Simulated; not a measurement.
Exchange energies: the exact (Fock) value of the Kohn-Sham orbitals and density-functional approximations, as 100 (|E| - |E exact|)/|E exact|, negative where the magnitude is too small. Species: Ti4+ [Ar]; La16+ [Kr] 4d5; Yb [Xe] 4f14 6s2. Method: non-relativistic Kohn-Sham, r2SCAN, spin-polarised, spherical densities, point nucleus; meta-GGA in the generalised Kohn-Sham scheme; computed with a radial shooting solver on a logarithmic mesh with Libxc functionals. Every spin shell is full or empty, so the densities are truly spherical. Functionals are evaluated on that one density, not self-consistently.

functional,Ti4+,La16+,Yb
exact (hartree),-39.6930,-182.935,-275.890
LDA,-7.31,-4.90,-3.81
B88,-0.04,-0.03,+0.33
PBE,-0.58,-0.50,-0.09
PBEsol,-3.28,-2.31,-1.65
revPBE,-0.23,-0.34,+0.01
PW91,-0.16,-0.08,+0.31
AM05,-6.47,-4.53,-3.58
SOGGA,-3.31,-2.33,-1.66
B86b,+0.01,-0.08,+0.28
G96,+0.12,+0.32,+0.71
EV93,+0.74,-0.31,-0.20
APBE,+0.47,+0.23,+0.54
TPSS,+0.10,-0.36,-0.14
MS2,-0.05,-0.63,-0.41
TASK,-2.87,-2.15,-1.79

Time and hardware: 3 timed runs behind this took 0.18 to 0.45 s of wall time each, on one thread (processor not recorded).
